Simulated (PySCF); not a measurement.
Two species compared at the same levels of theory.

First species: C7H8FN.
SMILES: `C=CC/C(F)=C(\C)C#N`

Second species: C10H8O.
Structure used (GFN2-xTB), in Å, numbered top down from 1:
```
atom  x, y, z in Å
C1     1.0558    2.7697   -0.6796
C2     0.4510    1.7706   -0.3977
C3    -0.3909    0.6847   -0.0562
C4    -1.7044    0.9990    0.3026
C5    -2.6107    0.0073    0.6197
C6    -2.2278   -1.3242    0.5589
C7    -0.9370   -1.6467    0.1904
C8     0.0049   -0.6614   -0.1046
C9     1.3686   -1.1420   -0.4582
C10    2.5353   -0.2549   -0.1117
O11    1.5251   -2.2277   -0.9713
H12    1.6271    3.6137   -0.9292
H13   -1.9998    2.0379    0.3271
H14   -3.6179    0.2714    0.9056
H15   -2.9351   -2.1046    0.7949
H16   -0.6224   -2.6780    0.1291
H17    2.3816    0.2484    0.8389
H18    3.4413   -0.8561   -0.0803
H19    2.6455    0.5021   -0.8858
```

Levels: PBE0/pcSseg-1 for dipole moment, HOMO energy, LUMO energy and HOMO–LUMO gap; GFN2-xTB for rotational constant A and rotational constant C. Geometries: GFN2-xTB. All species are isolated and taken at one optimised geometry, non-relativistic unless stated; the electronic structure was computed with PySCF and density fitting.

Dipoles, sizes and rotational constants follow the conformer. The torsions of the flexible species, by atom-mapped SMILES:
- `[CH2:1]=[CH:2][CH2:3]/[C:4]([F:5])=[C:6](\[CH3:7])[C:8]#[N:9]`: C1–C2–C3–C4 -129°, C2–C3–C4–F5 -103°
- `[CH:1]#[C:2][c:3]1[cH:4][cH:5][cH:6][cH:7][c:8]1[C:9]([CH3:10])=[O:11]`: C7–C8–C9–C10 -150°

Values for the first species:

| Item | Value |
| --- | --- |
| Dipole moment | 5.59 D |
| HOMO energy | -7.54 eV |
| LUMO energy | -1.26 eV |
| HOMO–LUMO gap | 6.28 eV |
| Rotational constant A | 2.889 GHz |
| Rotational constant C | 0.819 GHz |

Problem. Estimate the same properties for the second species, and the change in each.

Solution. 
```csv
property,first,second,second less first
dipole moment,5.59 D,3.00 D,-2.59 D
HOMO energy,-7.54 eV,-7.26 eV,+0.28 eV
LUMO energy,-1.26 eV,-1.85 eV,-0.59 eV
HOMO–LUMO gap,6.28 eV,5.41 eV,-0.87 eV
rotational constant A,2.889 GHz,1.477 GHz,-1.412 GHz
rotational constant C,0.819 GHz,0.675 GHz,-0.144 GHz
```

On the first: The dipole equals about 18.7 × 10⁻³⁰ C·m (1 D = 3.33564 × 10⁻³⁰ C·m). A dipole of 5.59 D is allowed in C1, and pure rotational transitions are dipole-allowed.

On the second: The dipole matches unit charges of opposite sign 0.62 Å apart (1 e·Å = 4.8032 D).

Timing: of two timed runs behind this (PBE0/pcSseg-1 NMR shielding; inputs of 17 to 19 atoms), the shorter took 24 s of wall time and the longer 38 s, on one thread (processor not recorded).
